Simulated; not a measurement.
A set of 12 reactions (ligand exchange), with CCSD(T)/CBS values in kJ/mol:

| reaction | ΔE |
| --- | --- |
| `[BH2][SnH2][OH]` + `C[SiH](N)Cl` → `BN[SiH](C)Cl` + `[OH][SnH3]` | -143.8 |
| `B[Si](F)(F)F` + CH₃OH → `CO[Si](F)(F)F` + BH₃ | -136.6 |
| `[F][Zn][BH][SiH3]` + `C[SiH2]O` → `C[SiH2]OB[SiH3]` + `[F][ZnH]` | -137.7 |
| `[OH][Ga]([SH])[SiH2]F` + HCl → `F[SiH2]Cl` + `[OH][GaH][SH]` | -97.0 |
| `[Cl][Ga]([Cl])[Br]` + HI → `[Cl][Ga]([Cl])[I]` + HBr | -7.2 |
| `OB[SiH2][SiH2]F` + `NCF` → `FCN[SiH2]F` + `OB[SiH3]` | -60.6 |
| `B[Se][SiH2][SiH3]` + `[CH3][AlH][OH]` → `[CH3][AlH][O][SiH2][SiH3]` + `B[SeH]` | -40.9 |
| `O/C=[N]/[GaH2]` + `[CH3][Al]([OH])[SeH]` → `[CH3][Al]([OH])[Se][GaH2]` + `N=CO` | -117.0 |
| `[Cl][AlH][GeH3]` + `N=C=O` → `O=C=[N][AlH][Cl]` + GeH₄ | -117.5 |
| `[F][Zn][BH][SiH3]` + `O[SiH](F)F` → `F[SiH](F)O[SiH3]` + `[BH2][Zn][F]` | -111.4 |
| `[Cl][Sn]([Cl])([Cl])[Cl]` + `CCNC` → `CC[N](C)[Sn]([Cl])([Cl])[Cl]` + HCl | 61.1 |
| `C[CH]([SiH3])[SnH3]` + `[OH][Ga]([Br])[Br]` → `[SiH3][O][Ga]([Br])[Br]` + `C[CH2][SnH3]` | -96.2 |

Isolated molecules relaxed with PBE0-D4/def2-TZVP; ΔE leaves out vibrations. CCSD(T)/CBS is the MP2 limit (def2-TZVPP, def2-QZVPP) plus CCSD(T) − MP2 in def2-TZVPP, frozen cores. This one scheme is used for every species. Functionals use def2-TZVPP. B3LYP here is the variant with VWN-RPA as its local correlation; programs differ in this. Elements past krypton have def2 core potentials. For Br, Ga, Ge, I, Se, Sn outer-core shells are correlated without core-valence functions, which leaves a few kJ/mol of doubt a bond. Scalar relativity is left out up to krypton. One conformer a species, not always the lowest. Close contacts that the SMILES don't draw, and that count in the energies: Ga···O 2.10 Å in `[CH3][Al]([OH])[Se][GaH2]`.

Task: Give the mean, mean absolute and largest difference (level minus CCSD(T)/CBS, kJ/mol) for: PBE-D4, r2SCAN-D4, PBE0-D4, B3LYP-D4, ωB97X-V, PBE, r2SCAN, B3LYP, SCS-MP2/def2-TZVPP, CCSD(T)/def2-TZVPP, HF/def2-QZVPP, MP2/def2-QZVPP, SCS-MP2/def2-QZVPP, MP2/CBS(def2). (Best estimate.)

Result: the program gave:
```json
{"level": "PBE-D4", "mean": "12.0", "mean absolute": "12.6", "largest": "26.4"}
{"level": "r2SCAN-D4", "mean": "1.8", "mean absolute": "3.7", "largest": "10.7"}
{"level": "PBE0-D4", "mean": "6.7", "mean absolute": "7.9", "largest": "16.2"}
{"level": "B3LYP-D4", "mean": "0.2", "mean absolute": "5.6", "largest": "11.5"}
{"level": "ωB97X-V", "mean": "0.4", "mean absolute": "3.9", "largest": "10.0"}
{"level": "PBE", "mean": "13.6", "mean absolute": "13.8", "largest": "27.4"}
{"level": "r2SCAN", "mean": "2.4", "mean absolute": "4.1", "largest": "15.0"}
{"level": "B3LYP", "mean": "2.6", "mean absolute": "7.4", "largest": "28.9"}
{"level": "SCS-MP2/def2-TZVPP", "mean": "-6.0", "mean absolute": "7.1", "largest": "-12.3"}
{"level": "CCSD(T)/def2-TZVPP", "mean": "-1.7", "mean absolute": "2.8", "largest": "-5.8"}
{"level": "HF/def2-QZVPP", "mean": "-11.6", "mean absolute": "21.9", "largest": "46.3"}
{"level": "MP2/def2-QZVPP", "mean": "-4.4", "mean absolute": "5.0", "largest": "-8.9"}
{"level": "SCS-MP2/def2-QZVPP", "mean": "-5.3", "mean absolute": "6.7", "largest": "-13.5"}
{"level": "MP2/CBS(def2)", "mean": "-3.4", "mean absolute": "4.6", "largest": "-8.7"}
```

The largest T1 diagnostic in the set is 0.018, for `N=C=O` (customary mark 0.02).

CCSD(T)/CBS is a level of theory with its own doubt, and the functionals carry their triple-zeta basis error, so these figures describe this set and don't rank the functionals.

Wall-clock times of runs on species here (2 to 16 atoms): PBE-D4/def2-TZVPP single point (46 runs), 0.25 to 9 s each on 2 to 5 threads, plus one NVIDIA H100 GPU for 3 of the runs; B3LYP-D4/def2-TZVPP single point (46 runs), 0.25 to 17 s each on 2 to 5 threads, plus one NVIDIA H100 GPU for 3 of the runs; wB97X-V/def2-TZVPP single point (46 runs), 0.6 to 25 s each on 2 to 5 threads, plus one NVIDIA H100 GPU for 3 of the runs; MP2/def2-QZVPP single point (30 runs), 3.7 to 41 s each on 2 to 5 threads, plus one NVIDIA H100 GPU for 4 of the runs; CCSD(T)/def2-QZVPP single point (13 runs), 0.95 s to 9.2 min each on 2 to 4 threads, plus one NVIDIA H100 GPU for 3 of the runs; PBE0-D4/def2-TZVP vibrational analysis (40 runs), 1.5 s to 4.7 min each on 2 to 5 threads, plus one NVIDIA H100 GPU for 4 of the runs. They ran on various AMD EPYC, Arm Neoverse and Intel Xeon processors (where recorded). Some hosts and some GPUs were shared, so the times are rough. The program was a development build.
